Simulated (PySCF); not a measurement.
Isomers of C7H5Cl, mass 124.008 u with the commonest isotopes. Level of theory: CAM-B3LYP/def2-SVPD in PySCF (dipole) on a GFN2-xTB geometry, gas phase. One conformer each, none proved a minimum here; rigid rotors.

**Question.** Order these by radius of gyration √(Σ m r²/M), smallest first.
A. `C#C/C=C(\Cl)C#CC`
B. `Clc1ccc2c(c1)C2`
C. `C=CC#CC#CCCl`

**Answer.** B (2.066 Å), A (2.436 Å), C (3.142 Å).

**Question.** Order these by rotational constant C, largest first.
A. `C(/C(=C/C#C)Cl)#CC`
B. `ClC1=CC2=C(C=C1)C2`
C. `C(#CC#CC=C)CCl`

**Answer.** B (957.9 MHz), A (688.1 MHz), C (413.3 MHz).

**Question.** Order these by rotational constant A, smallest first.
A. `C=CC#CC#CCCl`
B. `Clc1ccc2c(c1)C2`
C. `C#C/C=C(\Cl)C#CC`

**Answer.** C (3812 MHz), B (4922 MHz), A (11079 MHz).

```csv
SMILES,point group,Ia (u·Å²),Ib (u·Å²),Ic (u·Å²),κ,μa (D),μb (D),μc (D)
C=CC#CC#CCCl,Cs,45.62,1180.52,1222.90,-1.00,1.71,1.51,0.00
C#C/C=C(\Cl)C#CC,–,132.58,605.06,734.47,-0.91,1.87,1.25,0.00
Clc1ccc2c(c1)C2,Cs,102.68,428.23,527.58,-0.89,1.97,0.18,0.00
```

Run times: 3 timed runs behind this (TDDFT CAM-B3LYP/def2-SVPD; inputs of 13 atoms) took 37 to 66 s of wall time each, on one thread (processor not recorded).
